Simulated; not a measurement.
Calculated with an electronic-structure code (gas phase, PBE0-D4/def2-TZVP geometries, no zero-point term in ΔE). CCSD(T)/CBS is the MP2 limit (def2-TZVPP, def2-QZVPP) plus CCSD(T) − MP2 in def2-TZVPP, frozen cores. Elements past krypton have def2 core potentials. For Te outer-core shells are correlated without core-valence functions, which leaves a few kJ/mol of doubt a bond. One conformer a species, not always the lowest. Close contacts that the SMILES don't draw, and that count in the energies: Te···Al 2.86 Å in `[CH3][AlH][CH2][TeH]`.

Consider the isomerisation: `[CH3][AlH][CH2][TeH]` → `C[CH2][AlH][TeH]`.

```
               species  CCSD(T)/CBS(def2) energy (Eh)
`[CH3][AlH][CH2][TeH]`                     -590.06290
    `C[CH2][AlH][TeH]`                     -590.09229
```

Work out ΔE.

ΔE = (-590.09229) − (-590.06290) = -0.02939 Eh = -77.2 kJ/mol.

Largest T1 diagnostic among the species: 0.011.

From PBE to PBE0 (25 % exact exchange), in def2-TZVPP and without D4, ΔE moves by −6.6 kJ/mol. In def2-TZVPP, CCSD(T) changes the Hartree–Fock value by +24.8 kJ/mol (the triples alone add +4.6 kJ/mol) and MP2 changes it by +24.6 kJ/mol.

Wall times of runs on species here (11 atoms): PBE0-D4/def2-TZVPP single point (2 runs), 2.5 to 3.4 s each; CCSD(T)/def2-TZVPP single point (2 runs), 2.8 to 3.5 min each. They ran on 4 threads of Arm Neoverse V1 or Arm Neoverse V2. The hosts were shared with other jobs. The program was a development build.
